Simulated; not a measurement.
Reactions of CH3AlOS, SMILES `[AlH2][O]C=S`.

Gas-phase electronic energies from the program, PBE0-D4/def2-TZVP geometries. CBS: MP2 limit from def2 TZ/QZ plus the TZ coupled-cluster correction, frozen cores. This one scheme is used for every species. For Ga outer-core shells are correlated without core-valence functions, which leaves a few kJ/mol of doubt a bond. Scalar relativity is left out up to krypton. One conformer a species, not always the lowest.

Task: Order these by ΔE at CCSD(T)/CBS, lowest first. (An estimate is asked.)
A. `[AlH2][O]C=S` + `CC#CO` → `CC#COC=S` + `[OH][AlH2]`
B. `[AlH2][O]C=S` + `NCS` → `NC[S][AlH2]` + `OC=S`
C. `[AlH2][O]C=S` + `[OH][GaH2]` → `[AlH2][O][GaH2]` + `OC=S`
D. `[AlH2][O]C=S` + `C[SiH2]BN` → `C[SiH2]B[NH][AlH2]` + `OC=S`
E. `[AlH2][O]C=S` + CH₃NH₂ → `C[NH][AlH2]` + `OC=S`
F. `[AlH2][O]C=S` + `N[SiH](N)[SiH3]` → `N[Si](N)([AlH2])[SiH3]` + `OC=S`

Result: C (-3.3 kcal/mol), A (+1.1 kcal/mol), B (+5.3 kcal/mol), E (+9.7 kcal/mol), D (+16.1 kcal/mol), F (+36.6 kcal/mol).

Largest T1 diagnostic: 0.018, for `[AlH2][O]C=S`.

Wall-clock times of runs on species here: PBE0-D4/def2-TZVP vibrational analysis (12 runs), 22 s to 3.2 min each. They ran on 2 to 4 threads of various AMD EPYC, Arm Neoverse and Intel Xeon processors (where recorded). Some shared hosts; development build.
